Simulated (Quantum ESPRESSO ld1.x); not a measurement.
All-electron atom: Bk2+ in [Rn] 5f9. All-electron calculation, Dirac Kohn-Sham, revPBE, spin-unpolarised, spherical densities, point nucleus; open shells are shared between the two j in proportion to 2j + 1. Program: ld1.x of Quantum ESPRESSO 7.5.

X-ray form factor f0, the Fourier transform of the density (f0(0) = 95):

| sin(theta)/lambda (1/angstrom) | f0 (electrons) |
|---|---|
| 0.05 | 94.008 |
| 0.1 | 91.238 |
| 0.15 | 87.209 |
| 0.2 | 82.530 |
| 0.25 | 77.714 |
| 0.3 | 73.094 |
| 0.4 | 64.987 |
| 0.5 | 58.398 |
| 0.6 | 52.959 |
| 0.8 | 44.375 |
| 1 | 37.896 |
| 1.25 | 31.656 |
| 1.5 | 26.642 |
| 2 | 19.331 |

Timing: the run behind this took 1.9 s on one thread (processor not recorded).
